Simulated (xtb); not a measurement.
Intended: ClO, doublet, at a GFN2-xTB geometry, atoms displaced at random by about 0.06 Å a coordinate, GFN2-xTB in xtb.

Here is a job for xtb.
```
$ xtb mol.xyz --gfn 2 --chrg 0 --uhf 1 --opt --iterations 3 --json

# file mol.xyz
2

Cl    -0.05069883     0.08791585    -0.42189054
O      0.01909514     0.08927351     1.00435399
```

What the program printed (banner, timings and long lists left out):

```
          :  -> integral neglect         0.1000000E-07      :
          :  -> SCF convergence          0.1000000E-05 Eh   :
          :  -> wf. convergence          0.1000000E-03 e    :
          :  Broyden damping             0.4000000          :
          :  net charge                          0          :
          :  unpaired electrons                  1          :
          ...................................................

 iter      E             dE          RMSdq      gap      omega  full diag
   1     -8.4440736 -0.844407E+01  0.913E+00    6.32       0.0  T
   2     -8.4747691 -0.306956E-01  0.362E+00    6.01       1.0  T
   3     -8.4753994 -0.630233E-03  0.207E+00    6.10       1.0  T

   *** convergence criteria cannot be satisfied within 3 iterations ***

         #    Occupation            Energy/Eh            Energy/eV
      -------------------------------------------------------------
         1        2.0000           -1.1049293             -30.0667
         2        2.0000           -0.7052468             -19.1907
         3        2.0000           -0.5768995             -15.6982
         4        2.0000           -0.5734872             -15.6054
         5        2.0000           -0.5734872             -15.6054
         6        1.5000           -0.4183068             -11.3827
         7        1.5000           -0.4183068             -11.3827 (HOMO)
         8                         -0.1943171              -5.2876 (LUMO)
ERROR STOP

Error termination. Backtrace:
         9                         -0.0473675              -1.2889
        10                         -0.0473675              -1.2889
        11                         -0.0014087              -0.0383
        12                         -0.0014087              -0.0383
        13                          0.5010570              13.6345
      -------------------------------------------------------------
                  HL-Gap            0.2239898 Eh            6.0951 eV
             Fermi-level           -0.3623094 Eh           -9.8589 eV

########################################################################
[ERROR] Program stopped due to fatal error
-3- Single point calculation terminated
-2- xtb_calculator_singlepoint: Electronic structure method terminated
-1- scf: Self consistent charge iterator did not converge
########################################################################

abnormal termination of xtb
```

Question: Find the mistake and give the fix.

Answer: --iterations 3 is too few SCF cycles. The run doesn't converge: `-1- scf: Self consistent charge iterator did not converge`. Mend: leave the default.
```diff
-$ xtb mol.xyz --gfn 2 --chrg 0 --uhf 1 --opt --iterations 3 --json
+$ xtb mol.xyz --gfn 2 --chrg 0 --uhf 1 --opt --json
```
The mended run converges to -8.47443 Eh.
